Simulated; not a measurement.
Reactions of CH$_{3}$ClZn (`Cl[CH2][ZnH]`).

Gas-phase electronic energies from the program, PBE0-D4/def2-TZVP geometries. CCSD(T)/CBS is the MP2 limit (def2-TZVPP, def2-QZVPP) plus CCSD(T) − MP2 in def2-TZVPP, frozen cores. This one scheme is used for every species. DFT in def2-TZVPP. B3LYP here is the variant with VWN-RPA as its local correlation; programs differ in this. For Ge outer-core shells are correlated without core-valence functions, which leaves a few kJ/mol of doubt a bond. Scalar relativity is left out up to krypton. One conformer a species, not always the lowest.

```
                                                     reaction  B3LYP-D4 (eV)  PBE-D4 (eV)
       `Cl[CH2][ZnH]` + `C[SiH2]F` → `C[SiH](F)[ZnH]` + `CCl`          -0.28        -0.34
                     `Cl[CH2][ZnH]` + H₂ → `[CH3][ZnH]` + HCl          -0.94        -0.90
     `Cl[CH2][ZnH]` + `[OH][GeH3]` → `[ZnH][O][GeH3]` + `CCl`          -0.88        -0.78
                `Cl[CH2][ZnH]` + CH₃OH → `CO[CH2][ZnH]` + HCl           0.24         0.25
                    `Cl[CH2][ZnH]` + HCl → `ClCCl` + `[ZnH2]`           0.52         0.52
          `Cl[CH2][ZnH]` + `OC(F)F` → `FC(F)[O][ZnH]` + `CCl`          -1.02        -0.92
               `Cl[CH2][ZnH]` + `C=C` → `C=[CH][ZnH]` + `CCl`          -0.06        -0.06
`Cl[CH2][ZnH]` + `C1=C[SiH2]1` → `[ZnH][C]1=C[SiH2]1` + `CCl`          -0.40        -0.39
                  `Cl[CH2][ZnH]` + `BS` → `B[S][ZnH]` + `CCl`          -1.14        -1.13
```

(1) Give the CCSD(T)/CBS values in the same order. (An estimate is asked.)

Largest T1 diagnostic: 0.017, for `B[S][ZnH]`.

Answers

(1) The program gave: -0.21, -0.95, -0.89, 0.28, 0.62, -1.00, -0.04, -0.39, -1.20 eV.

Wall-clock times of runs on species here (2 to 10 atoms): PBE-D4/def2-TZVPP single point (21 runs), 0.1 to 3.4 s each on 2 to 4 threads; B3LYP-D4/def2-TZVPP single point (21 runs), 0.1 to 7 s each on 2 to 4 threads; MP2/def2-QZVPP single point (3 runs), 7.5 to 14 s each on 2 threads; PBE0-D4/def2-TZVP vibrational analysis (19 runs), 0.15 s to 2.5 min each on 2 to 4 threads. They ran on various AMD EPYC, Arm Neoverse and Intel Xeon processors (where recorded). Some hosts were shared with other jobs. The program was a development build.
